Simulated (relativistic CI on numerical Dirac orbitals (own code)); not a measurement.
**Level scheme of Fl39+**

Computed by Dirac-Coulomb-Breit CI, separate exchange-only KLI orbitals for each configuration, a model potential for QED, unscaled Slater integrals (own radial code, finite nucleus).

Configuration list (outside the closed core [Kr] 4d10 4f14): 5s2 5p6 5d7, 5s2 5p6 5d6 5f, 5s2 5p5 5d8, 5s2 5p4 5d9, 5s2 5p6 5d6 5g, 5s2 5p6 5d6 6s, 5s 5p6 5d8, 5s2 5p6 5d5 5f 6s, 5s2 5p6 5d6 6p, 5s2 5p6 5d5 6s2, 5p6 5d9, 5s2 5p6 5d6 6d, 5s2 5p6 5d5 6p2, 5s 5p5 5d9, 5s2 5p6 5d6 7s, 5s 5p6 5d6 6s2. Levels of other configurations are missing.

The lowest level is 5s2 5p6 5d7 4F_9/2, with 54 % of that term; Hund's rules for 5s2 5p6 5d7 give 4F with J = 9/2, in agreement.

```csv
No.,Configuration,Term,J,E (cm⁻¹),%,Next component (%),jj configuration (%)
1,5s2 5p6 5d7,4F,9/2,0,54,39 2G,5d5/2^3 (100)
2,5s2 5p6 5d7,2P,3/2,30073,49,29 2D,5d5/2^3 (99)
3,5s2 5p6 5d7,2D,5/2,52277,52,22 4P,5d5/2^3 (99)
4,5s2 5p6 5d7,4F,7/2,333918,82,16 2G,5d3/2^3 5d5/2^4 (100)
5,5s2 5p6 5d7,4F,9/2,354137,40,37 2H,5d3/2^3 5d5/2^4 (99)
6,5s2 5p6 5d7,4P,3/2,358065,38,32 2D,5d3/2^3 5d5/2^4 (100)
7,5s2 5p6 5d7,4P,5/2,364806,56,20 2D,5d3/2^3 5d5/2^4 (99)
8,5s2 5p6 5d7,2P,1/2,367360,51,49 4P,5d3/2^3 5d5/2^4 (100)
9,5s2 5p6 5d7,2H,11/2,379728,100,,5d3/2^3 5d5/2^4 (100)
10,5s2 5p6 5d7,2F,7/2,395193,61,36 2G,5d3/2^3 5d5/2^4 (99)
11,5s2 5p6 5d7,2F,5/2,401789,56,35 2D,5d3/2^3 5d5/2^4 (99)
12,5s2 5p6 5d7,2D,3/2,451342,89,7 2P,5d3/2^3 5d5/2^4 (99)
13,5s2 5p6 5d7,4F,5/2,687692,68,28 2D,5d3/2^2 5d5/2^5 (100)
14,5s2 5p6 5d7,4P,3/2,697663,37,36 4F,5d3/2^2 5d5/2^5 (100)
15,5s2 5p6 5d7,4P,1/2,713459,51,49 2P,5d3/2^2 5d5/2^5 (100)
16,5s2 5p6 5d7,2H,9/2,716810,56,38 2G,5d3/2^2 5d5/2^5 (100)
17,5s2 5p6 5d7,2G,7/2,721021,47,37 2F,5d3/2^2 5d5/2^5 (99)
18,5s2 5p6 5d7,2D,5/2,785543,65,23 2F,5d3/2^2 5d5/2^5 (99)
19,5s2 5p6 5d7,2D,3/2,1061605,50,28 4F,5d3/2 5d5/2^6 (99)
20,5s2 5p6 5d6 5f,4G°,9/2,1694322,20,17 2G°,5d5/2^2 5f5/2 (92)
21,5s2 5p6 5d6 5f,4F°,7/2,1706795,18,15 2F°,5d5/2^2 5f5/2 (89)
22,5s2 5p6 5d6 5f,4H°,11/2,1715570,21,18 4G°,5d5/2^2 5f5/2 (93)
23,5s2 5p6 5d6 5f,4D°,5/2,1720829,17,16 4F°,5d5/2^2 5f5/2 (89)
24,5s2 5p6 5d6 5f,4D°,1/2,1724081,48,26 2P°,5d5/2^2 5f5/2 (87)
25,5s2 5p6 5d6 5f,4D°,3/2,1728065,27,22 4F°,5d5/2^2 5f5/2 (95)
26,5s2 5p6 5d6 5f,4P°,3/2,1735641,18,14 2P°,5d5/2^2 5f5/2 (88)
27,5s2 5p6 5d6 5f,2F°,5/2,1737828,21,20 4F°,5d5/2^2 5f5/2 (94)
28,5s2 5p5 5d8,4G°,11/2,1740414,81,11 2H°,5p3/2^3 5d5/2^4 (91)
29,5s2 5p6 5d6 5f,2I°,13/2,1742962,21,20 4H°,5d5/2^2 5f5/2 (93)
30,5s2 5p5 5d8,4F°,9/2,1751453,35,22 2G°,5p3/2^3 5d5/2^4 (61)
31,5s2 5p5 5d8,2D°,5/2,1753809,42,13 2F°,5p3/2^3 5d5/2^4 (76)
32,5s2 5p6 5d6 5f,2G°,9/2,1756921,22,22 2H°,5d5/2^2 5f5/2 (95)
33,5s2 5p6 5d6 5f,2G°,7/2,1763984,16,15 4F°,5d5/2^2 5f5/2 (64)
34,5s2 5p5 5d8,2P°,1/2,1764001,29,19 5s2 5p6 5d6 5f 2P°,5p3/2^3 5d5/2^4 (52)
35,5s2 5p5 5d8,2F°,7/2,1768054,33,25 4D°,5p3/2^3 5d5/2^4 (62)
36,5s2 5p6 5d6 5f,2F°,7/2,1806820,19,14 5s2 5p5 5d8 2F°,5d5/2^2 5f7/2 (62)
37,5s2 5p6 5d6 5f,4H°,13/2,1811713,37,25 2I°,5d5/2^2 5f7/2 (92)
38,5s2 5p6 5d6 5f,2F°,5/2,1814260,31,25 4G°,5d5/2^2 5f5/2 (89)
39,5s2 5p6 5d6 5f,2D°,3/2,1814542,24,15 2P°,5d5/2^2 5f7/2 (62)
40,5s2 5p6 5d6 5f,4I°,15/2,1823228,43,26 6H°,5d5/2^2 5f7/2 (99)
41,5s2 5p6 5d6 5f,4G°,11/2,1849913,37,22 2H°,5d5/2^2 5f7/2 (94)
42,5s2 5p5 5d8,2D°,5/2,1853099,36,10 5s2 5p6 5d6 5f 2D°,5p3/2^3 5d5/2^4 (65)
43,5s2 5p6 5d6 5f,4F°,9/2,1854407,32,26 2G°,5d5/2^2 5f7/2 (96)
44,5s2 5p5 5d8,4D°,7/2,1860229,22,16 2F°,5p3/2^3 5d5/2^4 (43)
45,5s2 5p5 5d8,2P°,3/2,1867778,50,13 4D°,5p3/2^3 5d5/2^4 (85)
```

Energies count from the lowest computed level; ° marks odd parity. Filled j subshells are mostly left out of the jj labels.

The mean weight of the leading LS term, summed over parents, in these 45 levels is 42 %, and that of the leading jj configuration (from the same eigenvectors) 89 %, so jj coupling describes them better and the LS labels are nominal.

At this charge energies of transitions that change n are usually good to better than 1 %, and those within a shell (Δn = 0) to a few per cent. Terms inside the open d or f shell come out 10 to 20 % too wide with unscaled integrals.

LS names give the leading component of a level, which can be under half, so a name can repeat, a term be missing and a line seem to break the LS rules.

Time and hardware: the calculation behind this took 2.9 s on one thread (processor not recorded).
